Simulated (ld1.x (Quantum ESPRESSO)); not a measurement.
PBE TM dataset for tantalum (Ta), scalar-relativistic all-electron reference.

Input for ld1.x (Quantum ESPRESSO) 7.5:

```
&input
   title='Ta', zed=73., rel=1, dft='PBE', iswitch=3,
   config='[Xe] 4f14 5d3 6s2 6p0',
   nld=3, rlderiv=4.20, eminld=-2.0, emaxld=5.0, deld=0.02
 /
 &inputp
   pseudotype=2, tm=.true., lloc=-1, rcloc=3.80,
   nlcc=.true., rcore=2.05,
   file_pseudopw='Ta.UPF', file_wfcaegen='ae.wfc', file_wfcncgen='nc.wfc', file_beta='beta', file_chi='chi'
 /
3
6S  1  0   2.00   0.00  3.00  3.00  0.0
6P  2  1   0.00   0.00  3.85  3.85  0.0
5D  3  2   3.00   0.00  2.55  2.55  0.0
 &test
   configts(1)='5d3 6s2 6p0'
 /
```

Command:

```bash
ld1.x < Ta.in > Ta.out
```

Resulting log (shortened: banner, matrices, multipoles, cross overlaps and the repeated all-electron block are left out):

```
Program LD1 v.7.5
     --------------------------- All-electron run ----------------------------

     Ta
     scalar relativistic calculation

     atomic number is 73.00
     dft =PBE   lsd =0 sic =0 latt =0  beta=0.20 tr2=1.0E-14
     Exchange-correlation= PBE
                           (   1   4   3   4   0   0   0)
     mesh =1273 r(mesh) = 100.43799 a.u. xmin = -7.00 dx = 0.01250
     1 Ry =  13.60569312 eV, c = 137.03599908

     n l     nl                  e(Ry)          e(Ha)          e(eV)
     1 0     1S 1( 2.00)     -4951.7605     -2475.8802    -67372.1337
     2 0     2S 1( 2.00)      -850.7551      -425.3776    -11575.1131
     2 1     2P 1( 6.00)      -745.4767      -372.7383    -10142.7271
     3 0     3S 1( 2.00)      -194.8940       -97.4470     -2651.6676
     3 1     3P 1( 6.00)      -163.5864       -81.7932     -2225.7059
     4 0     4S 1( 2.00)       -39.7359       -19.8680      -540.6347
     4 1     4P 1( 6.00)       -29.4680       -14.7340      -400.9329
     3 2     3D 1(10.00)      -127.0809       -63.5405     -1729.0238
     5 0     5S 1( 2.00)        -5.3656        -2.6828       -73.0021
     5 1     5P 1( 6.00)        -2.8957        -1.4479       -39.3986
     4 2     4D 1(10.00)       -16.3309        -8.1655      -222.1936
     4 3     4F 1(14.00)        -1.8157        -0.9079       -24.7045
     5 2     5D 1( 3.00)        -0.2639        -0.1320        -3.5906
     6 0     6S 1( 2.00)        -0.4000        -0.2000        -5.4422
     6 1     6P 1( 0.00)        -0.1023        -0.0511        -1.3912

     final scf error:  1.8E-15 reached in  29 iterations

     Etot =  -31209.127620 Ry,  -15604.563810 Ha, -424621.813034 eV

     Ekin =   34296.311234 Ry,   17148.155617 Ha,  466625.085903 eV
     Encl =  -77083.937461 Ry,  -38541.968731 Ha,-1048780.397810 eV
     Eh   =   12208.679052 Ry,    6104.339526 Ha,  166107.540615 eV
     Exc  =    -630.180445 Ry,    -315.090222 Ha,   -8574.041741 eV

     normalization and overlap integrals

     s(1S/1S) =  1.000000  <r> =   0.0187  <r2> =    0.0005  r(max) =   0.0116
     s(2S/2S) =  1.000000  <r> =   0.0789  <r2> =    0.0074  r(max) =   0.0670
     s(2P/2P) =  1.000000  <r> =   0.0706  <r2> =    0.0061  r(max) =   0.0549
     s(3S/3S) =  1.000000  <r> =   0.2048  <r2> =    0.0479  r(max) =   0.1891
     s(3P/3P) =  1.000000  <r> =   0.2049  <r2> =    0.0487  r(max) =   0.1868
     s(4S/4S) =  1.000000  <r> =   0.4587  <r2> =    0.2376  r(max) =   0.4262
     s(4P/4P) =  1.000000  <r> =   0.4877  <r2> =    0.2706  r(max) =   0.4480
     s(3D/3D) =  1.000000  <r> =   0.1856  <r2> =    0.0404  r(max) =   0.1529
     s(5S/5S) =  1.000000  <r> =   1.1000  <r2> =    1.3609  r(max) =   0.9847
     s(5P/5P) =  1.000000  <r> =   1.2940  <r2> =    1.9028  r(max) =   1.1298
     s(4D/4D) =  1.000000  <r> =   0.5231  <r2> =    0.3173  r(max) =   0.4593
     s(4F/4F) =  1.000000  <r> =   0.6395  <r2> =    0.5210  r(max) =   0.4424
     s(5D/5D) =  1.000000  <r> =   2.2575  <r2> =    6.3202  r(max) =   1.5833
     s(6S/6S) =  1.000000  <r> =   3.2994  <r2> =   12.4368  r(max) =   2.7789
     s(6P/6P) =  1.000000  <r> =   4.9596  <r2> =   28.8401  r(max) =   3.8944

     ------------------------ End of All-electron run ------------------------

     --------------------- Generating NC pseudopotential ---------------------

      Generating local potential from pseudized AE potential:
      Matching radius rcloc =   3.8000

      Local pseudo, rcloc= 3.798 Estimated cut-off energy=     1.72 Ry

      Computing core charge for nlcc:

       r > 2.06 : true rho core
       r < 2.06 : rho core = a sin(br)/r    a=   1.78  b=   1.34

      Integrated core pseudo-charge :   3.38

      Wfc   6S  rcut= 3.033  Using Troullier-Martins method

      Wfc   6P  rcut= 3.894  Using Troullier-Martins method

      Wfc   5D  rcut= 2.546  Using Troullier-Martins method

     ------------------- End of pseudopotential generation -------------------

     Computing logarithmic derivative in   4.22412
     Computing logarithmic derivative in   4.22412
     Computing the partial wave expansion
     R is outside the sphere for l=    0 j= 0.00
     R is outside the sphere for l=    1 j= 0.00
     R is outside the sphere for l=    2 j= 0.00

     ---------------------- Testing the pseudopotential ----------------------

     Ta
     scalar relativistic calculation

     atomic number is 73.00   valence charge is  5.00
     dft =PBE   lsd =0 sic =0 latt =0  beta=0.20 tr2=1.0E-14
     mesh =1273 r(mesh) = 100.43799 xmin = -7.00 dx = 0.01250

     n l     nl             e AE (Ry)        e PS (Ry)    De AE-PS (Ry)
     3 2     5D   1( 3.00)       -0.26390       -0.26390        0.00000
     1 0     6S   1( 2.00)       -0.40000       -0.40000        0.00000
     2 1     6P   1( 0.00)       -0.10225       -0.10225        0.00000

     eps = 5.4E-16  iter =  4

     Etot =  -31209.127620 Ry,  -15604.563810 Ha, -424621.813034 eV
     Etotps =   -12.160890 Ry,      -6.080445 Ha,    -165.457341 eV

     Ekin =       8.528995 Ry,       4.264497 Ha,     116.042887 eV
     Encl =     -18.809570 Ry,      -9.404785 Ha,    -255.917240 eV
     Ehrt =       8.489232 Ry,       4.244616 Ha,     115.501891 eV
     Ecxc =      -5.780943 Ry,      -2.890472 Ha,     -78.653741 eV
     (Ecc =      -2.520529 Ry,      -1.260265 Ha,     -34.293545 eV)
     Epseu=      -4.588604 Ry,      -2.294302 Ha,     -62.431139 eV

     ---------------------- End of pseudopotential test ----------------------
```

Generation and configuration tests took about 1.9 s on one core of a shared server CPU.

Transferability test of the new file with ld1.x, input:

```
&input
   title='Ta', zed=73., rel=1, dft='PBE', iswitch=2,
   config='[Xe] 4f14 5d3 6s2 6p0'
 /
 &test
   file_pseudo='Ta.UPF', nconf=8,
   configts(1)='5d3 6s2 6p0',
   configts(2)='5d3 6s1 6p0',
   configts(3)='5d3 6s0 6p0',
   configts(4)='5d2 6s0 6p0',
   configts(5)='5d3.5 6s1.5 6p0',
   configts(6)='5d2 6s2 6p0',
   configts(7)='5d1 6s0 6p0',
   configts(8)='5d2 6s2 6p1'
 /
```

```bash
ld1.x < Ta.test.in > Ta.test.out
```

Pseudopotential blocks of its output, shortened (energy terms left out; the distinct warnings before each block abridged to one line each):

```
     ---------------------- Testing the pseudopotential ----------------------

     n l     nl             e AE (Ry)        e PS (Ry)    De AE-PS (Ry)
     3 2     5D   1( 3.00)       -0.26390       -0.26390        0.00000
     1 0     6S   1( 2.00)       -0.40000       -0.40000        0.00000
     2 1     6P   1( 0.00)       -0.10225       -0.10225        0.00000

     eps = 8.0E-17  iter =  4

     Etot =  -31209.127623 Ry,  -15604.563811 Ha, -424621.813070 eV
     Etotps =   -12.160890 Ry,      -6.080445 Ha,    -165.457339 eV

     ---------------------- End of pseudopotential test ----------------------

          ---------------------- Testing the pseudopotential ----------------------

     n l     nl             e AE (Ry)        e PS (Ry)    De AE-PS (Ry)
     3 2     5D   1( 3.00)       -0.77071       -0.77113        0.00043
     1 0     6S   1( 1.00)       -0.85403       -0.85519        0.00116
     2 1     6P   1( 0.00)       -0.48603       -0.48728        0.00125

     eps = 3.4E-16  iter =  7

     Etot =  -31208.505287 Ry,  -15604.252643 Ha, -424613.345757 eV
     Etotps =   -11.537844 Ry,      -5.768922 Ha,    -156.980361 eV
     dEtot_ae =       0.622336 Ry
     dEtot_ps =       0.623046 Ry,   Delta E=      -0.000710 Ry

     ---------------------- End of pseudopotential test ----------------------

          ---------------------- Testing the pseudopotential ----------------------

     n l     nl             e AE (Ry)        e PS (Ry)    De AE-PS (Ry)
     3 2     5D   1( 3.00)       -1.34589       -1.35003        0.00414
     1 0     6S   1( 0.00)       -1.35483       -1.35918        0.00436
     2 1     6P   1( 0.00)       -0.92183       -0.92733        0.00550  !

     eps = 2.5E-17  iter =  7

     Etot =  -31207.404855 Ry,  -15603.702428 Ha, -424598.373628 eV
     Etotps =   -10.434541 Ry,      -5.217271 Ha,    -141.969166 eV
     dEtot_ae =       1.722767 Ry
     dEtot_ps =       1.726349 Ry,   Delta E=      -0.003582 Ry

     ---------------------- End of pseudopotential test ----------------------

          ---------------------- Testing the pseudopotential ----------------------

     n l     nl             e AE (Ry)        e PS (Ry)    De AE-PS (Ry)
     3 2     5D   1( 2.00)       -2.14090       -2.16561        0.02472  !
     1 0     6S   1( 0.00)       -1.99759       -2.01253        0.01494  !
     2 1     6P   1( 0.00)       -1.47763       -1.49642        0.01879  !

     eps = 1.2E-15  iter =  7

     Etot =  -31205.670024 Ry,  -15602.835012 Ha, -424574.770038 eV
     Etotps =    -8.685639 Ry,      -4.342819 Ha,    -118.174136 eV
     dEtot_ae =       3.457599 Ry
     dEtot_ps =       3.475251 Ry,   Delta E=      -0.017652 Ry

     ---------------------- End of pseudopotential test ----------------------

          ---------------------- Testing the pseudopotential ----------------------

     n l     nl             e AE (Ry)        e PS (Ry)    De AE-PS (Ry)
     3 2     5D   1( 3.50)       -0.22638       -0.22438       -0.00200
     1 0     6S   1( 1.50)       -0.38103       -0.38180        0.00077
     2 1     6P   1( 0.00)       -0.09494       -0.09606        0.00112

     eps = 6.5E-15  iter =  8

     Etot =  -31209.054965 Ry,  -15604.527483 Ha, -424620.824513 eV
     Etotps =   -12.087376 Ry,      -6.043688 Ha,    -164.457123 eV
     dEtot_ae =       0.072658 Ry
     dEtot_ps =       0.073515 Ry,   Delta E=      -0.000857 Ry

     ---------------------- End of pseudopotential test ----------------------

          ---------------------- Testing the pseudopotential ----------------------

     n l     nl             e AE (Ry)        e PS (Ry)    De AE-PS (Ry)
     3 2     5D   1( 2.00)       -0.88971       -0.89805        0.00834  !
     1 0     6S   1( 2.00)       -0.92122       -0.92257        0.00135
     2 1     6P   1( 0.00)       -0.52768       -0.52682       -0.00085

     eps = 3.4E-15  iter =  7

     Etot =  -31208.563101 Ry,  -15604.281551 Ha, -424614.132363 eV
     Etotps =   -11.592812 Ry,      -5.796406 Ha,    -157.728237 eV
     dEtot_ae =       0.564522 Ry
     dEtot_ps =       0.568079 Ry,   Delta E=      -0.003557 Ry

     ---------------------- End of pseudopotential test ----------------------

          Warning: n=3, l=2 expected 0 nodes, found 1
     ---------------------- Testing the pseudopotential ----------------------

     n l     nl             e AE (Ry)        e PS (Ry)    De AE-PS (Ry)
     3 2     5D   1( 1.00)       -3.02439       -3.07210        0.04771  !
     1 0     6S   1( 0.00)       -2.70378       -2.73925        0.03547  !
     2 1     6P   1( 0.00)       -2.09820       -2.15462        0.05641  !

     eps = 1.0E-18  iter =  7

     Etot =  -31203.094456 Ry,  -15601.547228 Ha, -424539.727651 eV
     Etotps =    -6.073085 Ry,      -3.036543 Ha,     -82.628533 eV
     dEtot_ae =       6.033167 Ry
     dEtot_ps =       6.087805 Ry,   Delta E=      -0.054638 Ry

     ---------------------- End of pseudopotential test ----------------------

          ---------------------- Testing the pseudopotential ----------------------

     n l     nl             e AE (Ry)        e PS (Ry)    De AE-PS (Ry)
     3 2     5D   1( 2.00)       -0.45271       -0.46237        0.00966  !
     1 0     6S   1( 2.00)       -0.51556       -0.51624        0.00068
     2 1     6P   1( 1.00)       -0.17252       -0.17059       -0.00193

     eps = 3.7E-16  iter = 10

     Etot =  -31208.908170 Ry,  -15604.454085 Ha, -424618.827270 eV
     Etotps =   -11.936278 Ry,      -5.968139 Ha,    -162.401335 eV
     dEtot_ae =       0.219452 Ry
     dEtot_ps =       0.224612 Ry,   Delta E=      -0.005160 Ry

     ---------------------- End of pseudopotential test ----------------------
```
